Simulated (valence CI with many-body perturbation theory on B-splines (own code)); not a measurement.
Ts67+: calculated level list

Method: valence CI with perturbative core correlation (CI+MBPT): four valence electrons over a frozen Dirac-Fock core [Kr] 4d10, radial functions for each j: 7 s, 7 p, 7 d, 7 f, 4 g, 2 h, with the one-electron correlation potential Σ1, the two-electron term Σ2, the three-electron term Σ3, Breit, model QED; selected CI, second order for the rest, scaled by the run's own slope (own B-spline code, finite nucleus).

The last digits are not significant, and no measured levels were compared; by estimate large intervals hold to a few tenths of a per cent, small ones and those within an open d or f shell to about a per cent. The list stops below the first excitations out of the core. The start configuration was taken from a lighter ion of the sequence.

Levels 1 to 45 of 107, with energies above the lowest level, (4f5/2^4) J=4. "Leading %" is the weight of the configuration and term that name the level; weights of strongly mixed levels are sums over their largest components and can fall short. In the jj column 3d3/2^4 stands for four electrons in 3d with j = 3/2. Lifetimes count E1, E2, E3, M1 and M2 decay at the calculated energies, and are blank where another channel may lead or the interval is too uncertain; long ones can be off by a factor of two.

```csv
No.,Configuration,Term,J,E (cm⁻¹),Leading %,g,Second component,Lifetime,Leading jj
1,4f⁴,³H,4,0,41,0.804,30 % 4f⁴ ⁵I,,4f5/2^4 (98 %)
2,4f⁴,³F,2,62936,40,0.845,16 % 4f⁴ ³D,20.8 s,4f5/2^4 (99 %)
3,4f⁴,³P,0,207740,61,,23 % 4f⁴ ⁵D,76.4 ms,4f5/2^4 (99 %)
4,4f⁴,⁵I,5,407580,61,0.950,31 % 4f⁴ ³H,463 ns,4f5/2^3 4f7/2 (99 %)
5,4f⁴,⁵I,4,441400,38,0.935,20 % 4f⁴ ³F,616 ns,4f5/2^3 4f7/2 (98 %)
6,4f⁴,⁵F,1,459860,55,0.291,37 % 4f⁴ ³D,917 ns,4f5/2^3 4f7/2 (100 %)
7,4f⁴,³K,6,466830,43,0.956,20 % 4f⁴ ⁵I,325 μs,4f5/2^3 4f7/2 (98 %)
8,4f⁴,³L,7,471900,39,0.969,32 % 4f⁴ ³K,700 ms,4f5/2^3 4f7/2 (99 %)
9,4f⁴,³M,8,475290,36,0.979,28 % 4f⁴ ¹L,4.09 s,4f5/2^3 4f7/2 (99 %)
10,4f⁴,³G,3,476290,48,0.925,19 % 4f⁴ ³F,1.52 μs,4f5/2^3 4f7/2 (100 %)
11,4f⁴,⁵G,2,481280,37,0.789,18 % 4f⁴ ³D,1.06 μs,4f5/2^3 4f7/2 (100 %)
12,4f⁴,³F,3,490740,36,1.074,34 % 4f⁴ ⁵G,465 ns,4f5/2^3 4f7/2 (100 %)
13,4f⁴,³P,2,508640,30,1.248,22 % 4f⁴ ¹D,3.06 μs,4f5/2^3 4f7/2 (98 %)
14,4f⁴,³I,5,531150,25,1.028,24 % 4f⁴ ¹H,8.31 μs,4f5/2^3 4f7/2 (99 %)
15,4f⁴,³F,4,569550,30,1.087,27 % 4f⁴ ¹G,12.2 μs,4f5/2^3 4f7/2 (99 %)
16,4f⁴,⁵D,1,603090,54,1.489,46 % 4f⁴ ³P,655 ns,4f5/2^3 4f7/2 (99 %)
17,4f⁴,³H,6,634360,28,1.023,26 % 4f⁴ ¹I,182 μs,4f5/2^3 4f7/2 (98 %)
18,4f⁴,³G,4,638740,26,1.044,21 % 4f⁴ ³H,14.4 μs,4f5/2^3 4f7/2 (96 %)
19,4f⁴,³F,3,676000,29,1.102,19 % 4f⁴ ³D,38.4 μs,4f5/2^3 4f7/2 (97 %)
20,4f⁴,³H,5,677540,29,1.054,23 % 4f⁴ ³G,,4f5/2^3 4f7/2 (95 %)
21,4f⁴,⁵D,2,679290,24,1.200,21 % 4f⁴ ³P,7.96 μs,4f5/2^3 4f7/2 (95 %)
22,4f⁴,⁵I,6,846830,66,1.026,19 % 4f⁴ ³K,265 ns,4f5/2^2 4f7/2^2 (98 %)
23,4f⁴,⁵I,7,881970,43,1.038,31 % 4f⁴ ³L,498 ns,4f5/2^2 4f7/2^2 (98 %)
24,4f⁴,³M,8,893910,39,1.046,35 % 4f⁴ ³K,544 ns,4f5/2^2 4f7/2^2 (98 %)
25,4f⁴,⁵I,5,903290,24,1.080,21 % 4f⁴ ³G,353 ns,4f5/2^2 4f7/2^2 (98 %)
26,4f⁴,³H,4,903710,24,0.989,22 % 4f⁴ ⁵F,276 ns,4f5/2^2 4f7/2^2 (99 %)
27,4f⁴,⁵F,2,914740,62,0.980,31 % 4f⁴ ¹D,334 ns,4f5/2^2 4f7/2^2 (99 %)
28,4f⁴,³G,3,919630,42,0.963,28 % 4f⁴ ⁵F,356 ns,4f5/2^2 4f7/2^2 (100 %)
29,4f⁴,³M,9,932120,74,1.025,26 % 4f⁴ ³L,796 ns,4f5/2^2 4f7/2^2 (100 %)
30,4f⁴,³P,1,932710,62,0.996,28 % 4f⁴ ⁵F,502 ns,4f5/2^2 4f7/2^2 (99 %)
31,4f⁴,⁵S,2,935130,44,1.325,20 % 4f⁴ ¹D,396 ns,4f5/2^2 4f7/2^2 (98 %)
32,4f⁴,³L,8,940670,57,1.006,36 % 4f⁴ ¹L,1.69 μs,4f5/2^2 4f7/2^2 (99 %)
33,4f⁴,³F,4,947210,40,1.202,22 % 4f⁴ ⁵F,520 ns,4f5/2^2 4f7/2^2 (99 %)
34,4f⁴,³I,6,957620,38,1.018,34 % 4f⁴ ³H,888 ns,4f5/2^2 4f7/2^2 (99 %)
35,4f⁴,³P,0,959000,89,,10 % 4f⁴ ⁵D,1.33 μs,4f5/2^2 4f7/2^2 (99 %)
36,4f⁴,⁵G,4,960210,44,1.101,14 % 4f⁴ ¹G,365 ns,4f5/2^2 4f7/2^2 (97 %)
37,4f⁴,³H,5,960800,33,1.019,31 % 4f⁴ ³I,746 ns,4f5/2^2 4f7/2^2 (98 %)
38,4f⁴,³F,2,962310,37,0.719,30 % 4f⁴ ⁵G,379 ns,4f5/2^2 4f7/2^2 (99 %)
39,4f⁴,³I,7,970430,33,1.022,31 % 4f⁴ ¹K,1.25 μs,4f5/2^2 4f7/2^2 (99 %)
40,4f⁴,³F,3,971190,35,1.162,34 % 4f⁴ ³D,754 ns,4f5/2^2 4f7/2^2 (98 %)
41,4f⁴,¹I,6,980740,33,1.053,27 % 4f⁴ ³I,1.20 μs,4f5/2^2 4f7/2^2 (98 %)
42,4f⁴,¹N,10,992230,62,1.025,38 % 4f⁴ ³M,641 μs,4f5/2^2 4f7/2^2 (99 %)
43,4f⁴,³H,4,1010500,40,1.083,30 % 4f⁴ ³F,601 ns,4f5/2^2 4f7/2^2 (100 %)
44,4f⁴,³H,5,1014000,32,1.058,19 % 4f⁴ ³I,929 ns,4f5/2^2 4f7/2^2 (96 %)
45,4f⁴,³K,6,1022600,42,1.054,26 % 4f⁴ ³H,661 ns,4f5/2^2 4f7/2^2 (98 %)
```

Where two levels of one J and parity lie close, their mixing, g and order are uncertain.

The ionisation energy to 4f³ ⁴I°9/2 of the next ion comes out as 4670.8 eV. All 107 levels together are meant to be complete up to 2900500 cm⁻¹.

Run time: the calculation behind this took 84 s on one thread of Intel Xeon at 2.3 GHz. The host was shared with other jobs, which can slow a run.
